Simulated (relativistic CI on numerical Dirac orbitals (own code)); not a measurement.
## Inner-shell lines of Tb LX

Computed by Dirac-Coulomb-Breit CI, KLI orbitals optimised for each configuration, QED by a radiative potential, valence Slater integrals scaled by 0.9 (own radial code, finite nucleus).

Configuration list: 1s²2s²2p², 1s2s²2p³, 1s2s²2p²3p, 1s2s2p³3p, 1s²2s2p³, 1s2s2p⁴. Levels of other configurations are missing.

The table holds the strongest lines. The upper levels have an inner-shell vacancy. Auger decay, open to those above the ionisation limit, is not computed, and radiative decays to configurations outside the model are missing too. Absolute energies can be off by a few tenths of a per cent, and at this charge the scaling can make term splittings too narrow, so close lines can change order. LS names give the leading component, which can be well under half, for lower levels too. Brackets number the levels in order of energy.

```
   λ (Å)                  Upper               Lower   A (s⁻¹)  gA (s⁻¹)
 0.28039       1s2s2p⁴ ⁵P3 [24]   1s²2s2p³ ³D°3 [9]  4.06e+15  2.84e+16
0.280157       1s2s2p⁴ ⁵P3 [24]   1s²2s2p³ ⁵S°2 [8]  5.50e+15  3.85e+16
0.280146     1s2s²2p³ ³P°2 [16]   1s²2s²2p² ¹D2 [3]  4.99e+15  2.50e+16
0.280104       1s2s2p⁴ ³D3 [33]  1s²2s2p³ ³P°2 [14]  6.71e+15  4.70e+16
0.280072     1s2s²2p³ ⁵S°2 [18]   1s²2s²2p² ³P2 [6]  4.11e+15  2.06e+16
0.280048     1s2s²2p³ ³P°2 [16]   1s²2s²2p² ³P1 [2]  5.19e+15  2.59e+16
0.280023       1s2s2p⁴ ³D1 [27]  1s²2s2p³ ¹D°2 [12]  8.36e+15  2.51e+16
0.280012     1s2s²2p³ ³D°3 [19]   1s²2s²2p² ³P2 [6]  6.92e+15  4.84e+16
0.279919       1s2s2p⁴ ³P2 [25]   1s²2s2p³ ³D°3 [9]  4.82e+15  2.41e+16
0.279902     1s2s²2p³ ¹P°1 [17]   1s²2s²2p² ¹D2 [3]  8.86e+15  2.66e+16
0.279839     1s2s²2p³ ³S°1 [20]   1s²2s²2p² ³P2 [6]  7.08e+15  2.12e+16
0.279647     1s2s²2p³ ¹D°2 [21]   1s²2s²2p² ³P2 [6]  2.96e+15  1.48e+16
0.275444       1s2s2p⁴ ⁵P3 [24]   1s²2s2p³ ³P°2 [4]  3.73e+15  2.61e+16
0.275063       1s2s2p⁴ ³D1 [27]   1s²2s2p³ ³D°1 [5]  1.72e+16  5.15e+16
0.275047     1s2s²2p³ ³D°3 [19]   1s²2s²2p² ¹D2 [3]  3.42e+15  2.40e+16
0.274992       1s2s2p⁴ ³D3 [33]   1s²2s2p³ ³D°3 [9]  9.29e+15  6.50e+16
0.274989       1s2s2p⁴ ³P2 [25]   1s²2s2p³ ³P°2 [4]  1.56e+16  7.78e+16
0.274975     1s2s²2p³ ¹P°1 [17]   1s²2s²2p² ³P0 [1]  1.30e+16  3.90e+16
0.274898       1s2s2p⁴ ⁵P2 [32]   1s²2s2p³ ⁵S°2 [8]  8.84e+15  4.42e+16
0.274869       1s2s2p⁴ ¹P1 [37]  1s²2s2p³ ¹D°2 [12]  1.61e+16  4.83e+16
0.274869       1s2s2p⁴ ³P2 [28]   1s²2s2p³ ³D°1 [5]  3.99e+15  1.99e+16
0.274827       1s2s2p⁴ ³S1 [26]   1s²2s2p³ ³P°2 [4]  8.50e+15  2.55e+16
0.274786     1s2s²2p³ ³S°1 [20]   1s²2s²2p² ³P1 [2]  1.63e+16  4.88e+16
0.274695     1s2s²2p³ ¹D°2 [21]   1s²2s²2p² ¹D2 [3]  1.57e+16  7.84e+16
0.274676     1s2s²2p³ ³P°1 [22]   1s²2s²2p² ¹D2 [3]  8.37e+15  2.51e+16
0.274634     1s2s²2p³ ³P°2 [30]   1s²2s²2p² ³P2 [6]  1.03e+16  5.13e+16
0.274619       1s2s2p⁴ ³D2 [35]   1s²2s2p³ ³D°3 [9]  1.22e+16  6.12e+16
0.274601     1s2s²2p³ ¹D°2 [21]   1s²2s²2p² ³P1 [2]  2.91e+15  1.45e+16
0.274561       1s2s2p⁴ ¹D2 [39]  1s²2s2p³ ¹D°2 [12]  7.90e+15  3.95e+16
0.274555       1s2s2p⁴ ³S1 [40]  1s²2s2p³ ³P°2 [14]  1.65e+16  4.95e+16
0.274551       1s2s2p⁴ ³P1 [34]   1s²2s2p³ ⁵S°2 [8]  1.45e+16  4.35e+16
0.274525       1s2s2p⁴ ³P1 [38]  1s²2s2p³ ³S°1 [11]  8.06e+15  2.42e+16
0.274409     1s2s²2p³ ¹P°1 [31]   1s²2s²2p² ³P2 [6]  1.63e+16  4.90e+16
 0.23634  1s2s²2p²3p ³P°2 [115]   1s²2s²2p² ³P2 [6]  3.39e+15  1.69e+16
0.236265  1s2s²2p²3p ³D°3 [120]   1s²2s²2p² ³P2 [6]  2.38e+15  1.66e+16
```

Cost: the run behind this took 0.32 s on one thread (processor not recorded).
